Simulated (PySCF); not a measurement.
Match the calculated data to a structure.

All candidates are C4H8ClNSi.

| technique | computed result |
| --- | --- |
| 13C NMR | chemical shifts (computed TMS as zero) by class: 177.6 (1 C), 163.6 (1 C), 150.7 (1 C), 22.6 (1 C) ppm [GIAO PBE0/pcSseg-1] |
| UV, strongest line | among the 8 lowest singlet transitions: S3 at 5.90 eV (210 nm, f = 0.369) [TDDFT PBE0/def2-SVPD] |
| Dipole | 3.60 D [PBE0/def2-SVPD] |
| 1H NMR | chemical shifts (computed TMS as zero) by class: 11.22 (1 H), 8.36 (1 H), 6.96 (1 H), 5.54 (2 H), 2.30 (3 H) ppm [GIAO PBE0/pcSseg-1] |
| Polarisability | 97.6 au [PBE0/def2-SVPD] |
| Rotational structure | rotational constants A, B, C: 2.135, 1.363, 0.967 GHz [GFN2-xTB] |

The electronic properties come from PySCF, for the isolated species, density fitting. Levels stand in brackets. Geometry: GFN2-xTB, one conformer, isolated molecule. NMR values are class means; diastereotopic atoms form classes of their own.

**Question.** Which candidate is it?
A. `C=CC[Si@H](Cl)N=C`
B. `[H]/N=C/C(=C/C)[SiH2]Cl`
C. `[H]/N=C\C/C=C\[SiH2]Cl`
D. `C[C@@H](CC#N)[SiH2]Cl`
E. `N#CC[C@@H]([SiH3])CCl`

**Answer.** B. It is `[H]/N=C/C(=C/C)[SiH2]Cl`. Numbering: `[H]/[N:5]=[CH:4]/[C:3](=[CH:2]/[CH3:1])[SiH2:6][Cl:7]`. Its formula, C4H8ClNSi, gives 2 degrees of unsaturation: 0 rings and 2 π bonds in the structure found. 4 carbons fall into 4 classes; from least to most shielded: imine carbon [C4] (177.6 ppm), alkene CH carbon [C2] (163.6 ppm), fully substituted alkene carbon [C3] (150.7 ppm), allylic carbon [C1] (22.6 ppm). Hydrogen classes from least to most shielded: 1 H on an imine nitrogen, N5 (11.22 ppm), 1 H on an imine carbon, C4 (8.36 ppm), 1 H on an alkene CH carbon, C2 (6.96 ppm), 2 H on a chlorine-bound silicon, Si6 (5.54 ppm), 3 H on an allylic carbon, C1 (2.30 ppm, a mean of values up to 0.6 ppm apart in this geometry). The optimised geometry has point group C1 and is an asymmetric top.

The others, at the same levels:
- `C[C@@H](CC#N)[SiH2]Cl` fails: its computed 13C shifts are 122.5 (1 C), 23.6 (1 C), 20.3 (1 C), 14.9 (1 C) ppm, 1H shifts are 5.23 (1 H), 4.93 (1 H), 2.92 (1 H), 2.35 (1 H), 1.33 (1 H), 1.25 (3 H) ppm and strongest line among the 8 lowest singlet transitions is S6 at 8.11 eV (153 nm, f = 0.014) (against S3 at 5.90 eV).
- `N#CC[C@@H]([SiH3])CCl` fails: its computed 13C shifts are 122.2 (1 C), 52.3 (1 C), 27.2 (1 C), 17.5 (1 C) ppm, 1H shifts are 4.00 (1 H), 3.90 (3 H), 3.82 (1 H), 3.44 (1 H), 2.26 (1 H), 1.38 (1 H) ppm and smallest rotational constant is 0.885 GHz (against 0.967 GHz).
- `[H]/N=C\C/C=C\[SiH2]Cl` fails: its computed 13C shifts are 172.1 (1 C), 157.8 (1 C), 132.7 (1 C), 53.8 (1 C) ppm, 1H shifts are 10.95 (1 H), 7.82 (1 H), 6.81 (1 H), 6.20 (1 H), 5.35 (2 H), 3.05 (2 H) ppm and rotational constant A is 2.664 GHz (against 2.135 GHz).
- `C=CC[Si@H](Cl)N=C` fails: its computed 13C shifts are 172.8 (1 C), 139.2 (1 C), 122.4 (1 C), 32.7 (1 C) ppm, 1H shifts are 8.76 (1 H), 8.71 (1 H), 5.77 (1 H), 5.40 (1 H), 5.40 (1 H), 5.24 (1 H), 2.37 (1 H), 1.92 (1 H) ppm and strongest line among the 8 lowest singlet transitions is S4 at 6.47 eV (192 nm, f = 0.268) (against S3 at 5.90 eV).

Each candidate is one conformer, not necessarily the lowest. Dipoles, sizes and rotational constants follow the conformer. The torsions of the flexible species, by atom-mapped SMILES:
- `[H]/[N:5]=[CH:4]/[C:3](=[CH:2]/[CH3:1])[SiH2:6][Cl:7]`: C2–C3–C4–N5 179°, C2–C3–Si6–Cl7 104°
- `[CH3:1][C@@H:2]([CH2:3][C:4]#[N:5])[SiH2:6][Cl:7]`: C1–C2–C3–C4 64°, C1–C2–Si6–Cl7 -179°
- `[N:1]#[C:2][CH2:3][C@@H:4]([SiH3:5])[CH2:6][Cl:7]`: C2–C3–C4–Si5 -61°, C3–C4–C6–Cl7 63°
- `[H]/[N:1]=[CH:2]\[CH2:3]/[CH:4]=[CH:5]\[SiH2:6][Cl:7]`: N1–C2–C3–C4 117°, C2–C3–C4–C5 102°, C4–C5–Si6–Cl7 -62°
- `[CH2:1]=[CH:2][CH2:3][Si@H:4]([Cl:5])[N:6]=[CH2:7]`: C1–C2–C3–Si4 110°, C2–C3–Si4–Cl5 -172°, C3–Si4–N6–C7 -118°

Cost: 10 timed runs behind this (inputs of 15 atoms) needed 20 to 77 s of wall time each (median 58 s), on one thread of various AMD EPYC, Arm Neoverse and Intel Xeon processors (where recorded). Of these: PBE0/pcSseg-1 NMR shielding (5 runs), 20 to 46 s each; TDDFT PBE0/def2-SVPD (3 runs), 70 to 76 s each. The times give a sense of scale, and aren't a controlled comparison. Some hosts were shared with other jobs.
